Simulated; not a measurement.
Reaction (cleavage of the B–B bond): `BBN` + `C=C([SiH3])S` → `BSC(=C)[SiH3]` + `BN`

Isolated molecules relaxed with PBE0-D4/def2-TZVP; ΔE leaves out vibrations. CCSD(T)/CBS is the MP2 limit (def2-TZVPP, def2-QZVPP) plus CCSD(T) − MP2 in def2-TZVPP, frozen cores. This one scheme is used for every species. Functionals use def2-TZVPP. B3LYP here is the variant with VWN-RPA as its local correlation; programs differ in this. One conformer a species, not always the lowest.

Q: Is it downhill or uphill in electronic energy at CCSD(T)/CBS, and by how much? (Best estimate.)

A: The calculation gave: Downhill: ΔE = -1.39 eV.

Q: What do these levels give: B3LYP, HF/def2-TZVPP, MP2/def2-TZVPP, CCSD(T)/def2-TZVPP, HF/def2-QZVPP, MP2/def2-QZVPP? (An estimate is asked.)

A: the program gave: B3LYP -1.29, HF/def2-TZVPP -1.23, MP2/def2-TZVPP -1.47, CCSD(T)/def2-TZVPP -1.39, HF/def2-QZVPP -1.22, MP2/def2-QZVPP -1.47 eV.

Largest T1 diagnostic among the species: 0.014.

In def2-TZVPP, CCSD(T) changes the Hartree–Fock value by −0.16 eV (the triples alone add −0.05 eV) and MP2 changes it by −0.24 eV. The D4 term adds −0.06 eV with B3LYP and −0.03 eV with PBE0; it sums over pairs of atoms, weighted by their polarisabilities, and B3LYP, whose exchange is more repulsive, gets the larger term.

Wall times of runs on species here (6 to 12 atoms): PBE0-D4/def2-TZVPP single point (4 runs), 0.65 to 4.2 s each; CCSD(T)/def2-TZVPP single point (4 runs), 2.1 s to 3.3 min each. They ran on 2 to 4 threads of Arm Neoverse V1 or Arm Neoverse V2 (where recorded). Some hosts were shared, so the times are rough. The program was a development build.
